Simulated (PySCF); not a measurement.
**[Ti(CN)5]2-: what the settings change**

[Ti(CN)5]2- holds Ti(III), d1, at total charge -2. The structure is a PBE0-D3(BJ)/def2-SVP, IEF-PCM water geometry optimised for multiplicity 2; coordination trigonal bipyramidal, point group C2v, metal–donor distances 2.14–2.18 Å.

```
11

Ti    0.000    0.000    0.000
C    -0.104    0.179    2.167
N    -0.146    0.253    3.332
C    -0.104    0.179   -2.167
N    -0.146    0.253   -3.332
C    -1.081    1.873    0.000
N    -1.665    2.883    0.000
C    -0.912   -1.939    0.000
N    -1.421   -2.990    0.000
C     2.135   -0.180    0.000
N     3.299   -0.264    0.000
```

Method (PySCF 2.14, density fitting): CASSCF(1,5) with orbitals averaged over all microstates of the shell, strongly contracted NEVPT2 on the averaged canonical orbitals; basis x2c-TZVPall on the metal, x2c-SVPall elsewhere; spin-free X2C; IEF-PCM water; spin-orbit coupling by state interaction with the mean-field operator over all roots.

Base run: NEVPT2 ground state 2A2, next 2B1 at 660, then 2A1 at 4413 cm⁻¹, ζ 122 cm⁻¹, g 1.651 1.878 1.940, μeff(300 K) 1.81 μB.

Q: What happens with the basis x2c-TZVPall on all atoms?

A: NEVPT2 ground state 2A2, next 2B1 at 639, then 2A1 at 4375 cm⁻¹, ζ 122 cm⁻¹, g 1.640 1.874 1.937, μeff(300 K) 1.81 μB. It took 96 s against 23 s on a shared host of the same kind.

An active orbital has only 0.73 squared overlap with the free ion's shell, so the metal shell alone is a small active space here. NEVPT2 on the d shell alone tends to put d–d bands too high for such charged or covalently bound ions.

Hardware used for the timed runs behind this: one thread of Arm Neoverse V1. The machines were shared with other jobs.
